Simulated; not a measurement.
Consider the isomerisation: `FC1=C([SiH3])N1` → `N#C[SiH2]CF`.

Isolated molecules relaxed with PBE0-D4/def2-TZVP; ΔE leaves out vibrations. CBS: MP2 limit from def2 TZ/QZ plus the TZ coupled-cluster correction, frozen cores. Functionals use def2-TZVPP. HSE06 is defined as in plane-wave codes. One conformer a species, not always the lowest.

`FC1=C([SiH3])N1`:

Cartesian coordinates in Å:
```
F 0.757 -2.208 1.567
C 0.655 -1.311 0.637
C 0.113 -0.227 0.229
Si -0.994 1.144 -0.228
N 1.204 -1.184 -0.623
H -1.921 1.370 0.908
H -0.195 2.369 -0.480
H -1.749 0.795 -1.457
H 2.129 -0.748 -0.553
```

`N#C[SiH2]CF`:

Cartesian coordinates in Å:
```
N -1.042 -0.717 -2.674
C -0.534 -0.752 -1.641
Si 0.266 -0.745 0.028
C 0.010 0.994 0.721
F 0.592 1.067 1.979
H -0.408 -1.770 0.854
H 1.699 -1.057 -0.157
H -1.055 1.232 0.813
H 0.471 1.749 0.077
```

```csv
level,ΔE (kJ/mol)
HSE06-D4,-286.8
CAM-B3LYP,-314.9
LC-ωPBE,-303.0
HF/def2-SVP,-358.9
MP2/def2-SVP,-321.1
HF/def2-TZVPP,-363.2
HF/CBS(def2),-361.9
CCSD/CBS(def2),-328.3
```

Q: What does CCSD(T)/CBS give? (Best estimate.)

A: Computed: -319.0 kJ/mol. The listed levels differ from it by 32.2, 4.1, 16.0, -39.9, -2.1, -44.2, -42.9, -9.3 kJ/mol.

Largest T1 diagnostic among the species: 0.014.

In def2-TZVPP, CCSD(T) changes the Hartree–Fock value by +41.0 kJ/mol (the triples alone add +9.4 kJ/mol) and MP2 changes it by +39.9 kJ/mol. From r2SCAN to r2SCAN0 (25 % exact exchange), in def2-TZVPP and without D4, ΔE moves by −7.3 kJ/mol.

CCSD(T)/CBS has its own doubt, a few kJ/mol and more with outer-core shells, so smaller differences from it don't rank the levels.

Wall times of runs on species here (9 atoms): LC-wPBE/def2-TZVPP single point (2 runs), 3.4 to 3.5 s each; CCSD(T)/def2-SVP single point (2 runs), 5.5 to 6 s each; PBE0-D4/def2-TZVP relaxation (2 runs), 32 to 69 s each; PBE0-D4/def2-TZVP vibrational analysis (2 runs), 2.8 to 3 min each. They ran on 2 threads of Arm Neoverse V1 or Arm Neoverse V2. The hosts were shared with other jobs. The program was a development build.
